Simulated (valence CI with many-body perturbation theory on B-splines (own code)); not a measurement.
Questions on Cf⁷⁵⁺

Computed by configuration interaction combined with many-body perturbation theory (CI+MBPT): five valence electrons over a frozen Dirac-Fock core [Ar], a basis of 7 s, 7 p, 8 d, 6 f, 4 g, 1 h functions for each j, with the one-electron correlation potential Σ1 (screened to all orders), the two-electron term Σ2, the three-electron term Σ3, Breit, model QED; selected single and double excitations, second order for the rest, scaled by the run's own slope (own B-spline code, finite nucleus).

No measured spectrum was set against this ion. As an estimate, large intervals hold to a few tenths of a per cent, small ones and those within an open d or f shell to about a per cent. The list stops below the first excitations out of the core. Only levels of the ground parity were solved; by the run's estimate the other parity begins above the list, which can be wrong where configurations are misplaced.

Levels are named by their leading jj configuration (3d3/2^4 stands for four electrons in 3d with j = 3/2), which in mixed levels can hold well under half, so a name can repeat and another be missing.

Rates and lifetimes use the calculated energies. Strong lines usually hold to 10 to 20 %, long lifetimes can be off by a factor of two.

(1) What is the ground level?

(2) What is the ionisation energy?

(3) How well does LS coupling describe the low levels?

Results:

(1) (3d3/2^4 3d5/2) J=5/2, composition 29 % 3d⁵ ²D + 21 % 3d⁵ ⁴P + 21 % 3d⁵ ²F, g = 1.205.

(2) 9663.4 eV; NIST lists 9660 ± 100 eV (theoretical).

(3) Among the lowest 10 levels the leading LS term, summed over configurations, holds 40 % on average. For single configurations the figures are 40 % in LS and 100 % in jj coupling. Terms mix most in the J = 5/2 level at 249.91 eV, where the leading one holds 28 %.

Timing: the calculation behind this took 27 s on one thread of Arm Neoverse V2. The host was shared with other jobs.
